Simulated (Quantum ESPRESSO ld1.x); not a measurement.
Cm+, 95 electrons, occupied as [Xe] 4f14 5d10 5f7 6s1.5 6p6 7s2 7p0.5 (fractional occupations, a model configuration). Method: Dirac Kohn-Sham, revPBE, spin-unpolarised, spherical densities, point nucleus; open shells fill j = l - 1/2 first; computed with ld1.x of Quantum ESPRESSO 7.5.

Radial electron density D(r) = 4 pi r^2 rho(r):

```
   r/bohr * D(r) (the largest magnitude, 187, reaches the edge; | marks zero)
0.0008516 |      *
 0.001182 |          *
 0.001641 |               *
  0.00226 |                     *
 0.003137 |                            *
 0.004355 |                                    *
 0.005998 |                                          *
 0.008326 |                                            *
  0.01156 |                                          *
  0.01605 |                                      *
   0.0221 |                                         *
  0.03067 |                                                  *
  0.04258 |                                                      *
  0.05911 |                                              *
   0.0814 |                                              *
    0.113 |                                                     *
   0.1569 |                                        *
   0.2178 |                                   *
   0.2999 |                                      *
   0.4163 |                    *
   0.5779 |            *
   0.7958 |          *
    1.105 |     *
    1.534 |  *
    2.129 |*
    2.932 *
     4.07 *
     5.65 *
    7.843 *
     10.8 *
```

D(r) has 4 maxima, at r = 0.00806, 0.0396, 0.111, 0.272 bohr, and minima at 0.0170, 0.0694, 0.195 bohr, inside which lie 2.09, 10.81, 30.14 electrons.

Timing: the calculation behind this took 2 s of wall time on one thread (processor not recorded).
